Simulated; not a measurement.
Results of a calculation; reference values are marked as such.
Rn+, 85 electrons, occupied as [Hg] 6p5. Level of theory: scalar-relativistic Kohn-Sham, PBE, spin-unpolarised, spherical densities, point nucleus (a radial shooting solver on a logarithmic mesh with Libxc functionals).

Normalised radial functions P(r) = r R(r), r in bohr:

```
   r/bohr * 5d, o 6p (the largest magnitude, 1.11, reaches the edge; | marks zero, & curves that meet)
 0.001681                             &
 0.001941                             &
  0.00226                             &
 0.002631                             &
 0.003062                             &
 0.003565                             &
 0.004117                             &
 0.004793                             &
  0.00558                             &
 0.006496                             *o
 0.007502                             *o
 0.008734                             *o
  0.01017                             *o
  0.01184                             *o
  0.01378                             * o
  0.01591                             |*o
  0.01853                             |*o
  0.02157                             |* o
  0.02511                             | *o
  0.02923                             | *o
  0.03376                             |  &
   0.0393                             |  o*
  0.04575                             | o  *
  0.05326                             |o    *
    0.062                             o       *
  0.07161                            o|        *
  0.08336                           o |         *
  0.09705                          o  |         *
    0.113                         o   |        *
   0.1315                         o   |      *
   0.1519                          o  |   *
   0.1768                            &|
   0.2059                       *     | o
   0.2397                  *          |   o
    0.279               *             |     o
   0.3222               *             |     o
   0.3751                  *          |   o
   0.4367                        *    o
   0.5084                         o   |  *
   0.5918                     o       |           *
   0.6835                    o        |                   *
   0.7957                     o       |                        *
   0.9263                         o   |                          *
    1.078                             | o                       *
    1.245                             |      o              *
     1.45                             |            o   *
    1.688                             |           *    o
    1.965                             |       *         o
    2.287                             |   *             o
    2.642                             | *             o
    3.075                             |*          o
     3.58                             *        o
    4.168                             *     o
    4.852                             *  o
    5.604                             * o
    6.524                             *o
    7.595                             &
```

5d: eigenvalue -55.636 eV, 2 radial nodes at r = 0.171, 0.480 bohr, <r> = 1.08 bohr, 90 % of the charge inside 1.59 bohr. 6p: eigenvalue -15.946 eV, 4 radial nodes at r = 0.0650, 0.186, 0.436, 1.04 bohr, <r> = 2.35 bohr, 90 % of the charge inside 3.44 bohr.

The run behind this took 0.16 s of wall time on one thread (processor not recorded).
